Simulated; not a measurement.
Species: Db3+. Configuration: [Rn] 5f14 6d1 7d1 (not the ground configuration). All-electron calculation, Dirac Kohn-Sham, XLYP, spin-unpolarised, spherical densities, point nucleus; open shells fill j = l - 1/2 first. Program: a radial shooting solver on a logarithmic mesh with Libxc functionals.

Normalised radial functions P(r) = r R(r) (large component), r in bohr:

r	6p3/2	7s1/2
0.0006653	0.0010	0.0371
0.001084	0.0025	0.0477
0.00178	0.0060	0.0589
0.0029	0.0138	0.0670
0.004724	0.0307	0.0654
0.007757	0.0648	0.0427
0.01264	0.1202	-0.0095
0.02058	0.1807	-0.0767
0.0338	0.1690	-0.0898
0.05507	-0.0240	0.0295
0.08971	-0.2557	0.1359
0.1473	0.0029	-0.0736
0.24	0.3534	-0.1314
0.3909	-0.2956	0.2508
0.642	-0.2658	-0.1305
1.046	0.8285	-0.3216
1.704	0.8023	0.4828
2.798	0.1954	0.6883
4.558	0.0098	0.1870
7.425	0.0000	0.0077
12.19	0.0000	0.0000

6p3/2: eigenvalue -63.736 eV, 4 radial nodes at r = 0.0528, 0.147, 0.330, 0.723 bohr, <r> = 1.46 bohr, 90 % of the charge inside 2.09 bohr. 7s1/2 (empty): eigenvalue -32.066 eV, 6 radial nodes at r = 0.0118, 0.0505, 0.131, 0.283, 0.584, 1.30 bohr, <r> = 2.57 bohr, 90 % of the charge inside 3.63 bohr.

Run time: the calculation behind this took 0.24 s of wall time on one thread (processor not recorded).
